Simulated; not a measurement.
Program: an electronic-structure code.

Input file:

```yaml
crystal:
  periodic: [false, false, false]
  atoms:
    - { symbol: Li, position_ang: [-0.847248, -1.485236, -0.549006] }
    - { symbol: C, position_ang: [0.019282, -0.757712, 0.962219] }
    - { symbol: C, position_ang: [0.089693, 0.430024, 0.334042] }
    - { symbol: S, position_ang: [-0.711624, 0.624898, -1.326298] }
    - { symbol: H, position_ang: [0.486829, -0.759137, 1.963894] }
    - { symbol: H, position_ang: [0.535305, 1.375722, 0.694988] }
    - { symbol: H, position_ang: [0.427763, 0.571442, -2.079838] }
magnetization:
  spin_polarized: true
basis:
  gaussian: { orbitals: STO-3G }
hamiltonian:
  xc: b3lyp
md:
  timestep: 0.5
  n_steps: 25
  ensemble: nve
  temperature: 100000.0
  initial_velocities: maxwell_boltzmann
  seed: 613175
```

Launched with:

```bash
$ dft run input.yaml --threads 1 --pin off --max-ram 2048MiB --backend cpu --events-out ev --progress --plain --runs-dir out
```

Q: What happens when this is run, and what is wrong with the input?

A: The starting temperature is far beyond what bonds survive. The program accepted the input, but its numbers aren't properties of this system. The run was cut off at its time limit.

```
md step     0: t =     0.00 fs  T = 100000.0 K  F+E_penalty+E_count = -13013.73761481 eV  E_kin = 64.629999 eV  conserved = -12949.10761535 eV  (25 SCF iters)
md step     1: t =     0.50 fs  T = 98030.5 K  F+E_penalty+E_count = -13012.17778549 eV  E_kin = 63.357115 eV  conserved = -12948.82067051 eV  (29 SCF iters)
md step     2: t =     1.00 fs  T = 93802.8 K  F+E_penalty+E_count = -13009.35527982 eV  E_kin = 60.624761 eV  conserved = -12948.73051891 eV  (118 SCF iters)
md step     3: t =     1.50 fs  T = 89553.7 K  F+E_penalty+E_count = -13006.64969109 eV  E_kin = 57.878570 eV  conserved = -12948.77112145 eV  (41 SCF iters)
md step     4: t =     2.00 fs  T = 86103.8 K  F+E_penalty+E_count = -13004.34844763 eV  E_kin = 55.648871 eV  conserved = -12948.69957698 eV  (49 SCF iters)
md step     5: t =     2.50 fs  T = 83941.5 K  F+E_penalty+E_count = -13002.98083364 eV  E_kin = 54.251393 eV  conserved = -12948.72944100 eV  (56 SCF iters)
md step     6: t =     3.00 fs  T = 83081.1 K  F+E_penalty+E_count = -13002.46964572 eV  E_kin = 53.695298 eV  conserved = -12948.77434799 eV  (53 SCF iters)
md step     7: t =     3.50 fs  T = 82688.6 K  F+E_penalty+E_count = -13002.27030166 eV  E_kin = 53.441615 eV  conserved = -12948.82868671 eV  (55 SCF iters)
md step     8: t =     4.00 fs  T = 81955.8 K  F+E_penalty+E_count = -13001.79911481 eV  E_kin = 52.968006 eV  conserved = -12948.83110863 eV  (53 SCF iters)
md step     9: t =     4.50 fs  T = 80680.2 K  F+E_penalty+E_count = -13001.01023585 eV  E_kin = 52.143612 eV  conserved = -12948.81728791 eV  (273 SCF iters)
md step    10: t =     5.00 fs  T = 79137.9 K  F+E_penalty+E_count = -12999.98897277 eV  E_kin = 51.146814 eV  conserved = -12948.79322258 eV  (140 SCF iters)
md step    11: t =     5.50 fs  T = 77749.2 K  F+E_penalty+E_count = -12999.07405635 eV  E_kin = 50.249297 eV  conserved = -12948.77582342 eV  (90 SCF iters)
md step    12: t =     6.00 fs  T = 76733.5 K  F+E_penalty+E_count = -12998.42207290 eV  E_kin = 49.592849 eV  conserved = -12948.78028816 eV  (91 SCF iters)
md step    13: t =     6.50 fs  T = 76067.1 K  F+E_penalty+E_count = -12997.99983993 eV  E_kin = 49.162189 eV  conserved = -12948.78871447 eV  (84 SCF iters)
md step    14: t =     7.00 fs  T = 75618.8 K  F+E_penalty+E_count = -12997.71390903 eV  E_kin = 48.872409 eV  conserved = -12948.79256409 eV  (82 SCF iters)
md step    15: t =     7.50 fs  T = 75304.3 K  F+E_penalty+E_count = -12997.51248409 eV  E_kin = 48.669199 eV  conserved = -12948.79434908 eV  (91 SCF iters)
md step    16: t =     8.00 fs  T = 75082.6 K  F+E_penalty+E_count = -12997.37035150 eV  E_kin = 48.525909 eV  conserved = -12948.79550610 eV  (101 SCF iters)
md step    17: t =     8.50 fs  T = 74926.4 K  F+E_penalty+E_count = -12997.27038504 eV  E_kin = 48.424922 eV  conserved = -12948.79652696 eV  (109 SCF iters)
md step    18: t =     9.00 fs  T = 74809.8 K  F+E_penalty+E_count = -12997.19616675 eV  E_kin = 48.349604 eV  conserved = -12948.79762654 eV  (129 SCF iters)
md step    19: t =     9.50 fs  T = 74703.7 K  F+E_penalty+E_count = -12997.12883285 eV  E_kin = 48.280970 eV  conserved = -12948.79892707 eV  (144 SCF iters)
md step    20: t =    10.00 fs  T = 74574.8 K  F+E_penalty+E_count = -12997.04683586 eV  E_kin = 48.197714 eV  conserved = -12948.80018632 eV  (146 SCF iters)
md step    21: t =    10.50 fs  T = 74395.0 K  F+E_penalty+E_count = -12996.93099786 eV  E_kin = 48.081479 eV  conserved = -12948.80058304 eV  (147 SCF iters)
md step    22: t =    11.00 fs  T = 74156.5 K  F+E_penalty+E_count = -12996.77552767 eV  E_kin = 47.927331 eV  conserved = -12948.79926118 eV  (140 SCF iters)
md step    23: t =    11.50 fs  T = 73886.8 K  F+E_penalty+E_count = -12996.59830939 eV  E_kin = 47.753026 eV  conserved = -12948.79634780 eV  (249 SCF iters)
md step    24: t =    12.00 fs  T = 73653.3 K  F+E_penalty+E_count = -12996.44842750 eV  E_kin = 47.602108 eV  conserved = -12948.79345968 eV  (306 SCF iters)
Error: SIGTERM received: run cancelled behind 543 evaluations of the mean field
```

Cost: the B3LYP/STO-3G dynamics run behind this (7 atoms in its input) was stopped at its time limit after 90 s of wall time on one thread of Arm Neoverse V2, with a peak memory of 0.11 GiB. The host was shared, and the program was a development build.
